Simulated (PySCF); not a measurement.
# Es⁷⁹⁺: ionisation energy

Es⁷⁹⁺ [Ar] 3d2 [3d3/2^2, M_J = 2] → Es⁸⁰⁺ [Ar] 3d1 [3d3/2^1, M_J = 3/2], as a difference of total energies. All numbers are calculated (PySCF 2.14, the two-component X2C-1e Hamiltonian, in an even-tempered Gaussian basis (15 s from 32 bohr⁻², ratio 2.8; 13 p from 42 bohr⁻², ratio 2.8; 8 d from 42 bohr⁻², ratio 2.8; 3 f from 130 bohr⁻², ratio 3)). Correlated levels: [Ne] frozen; the 72 highest virtual spinors dropped. "Screened" scales the spin-orbit matrix elements by Boettger's factors to mimic the two-electron term; Breit and QED terms are absent.

| method | ionisation energy (eV) |
| --- | --- |
| GHF (spin-free) | 10650.3 |
| GMP2 (spin-free) | 10649.9 |
| GHF (screened spin-orbit) | 10819.5 |
| GMP2 (screened spin-orbit) | 10819.4 |

Breit and QED terms and the two-electron picture change are absent.

The spin-free rows relax to the high-spin LS determinant and lack the spin-orbit shift.

The labels give the starting determinants; with spin-orbit coupling the two ends relaxed to ⟨J²⟩ = 6.00, ⟨L²⟩ = 10.16, ⟨S²⟩ = 1.68 and ⟨J²⟩ = 3.75, ⟨L²⟩ = 6.23, ⟨S²⟩ = 0.98.

For comparison: 10810 ± 140 eV (theoretical estimate listed by NIST; NIST Atomic Spectra Database, ionization energies).
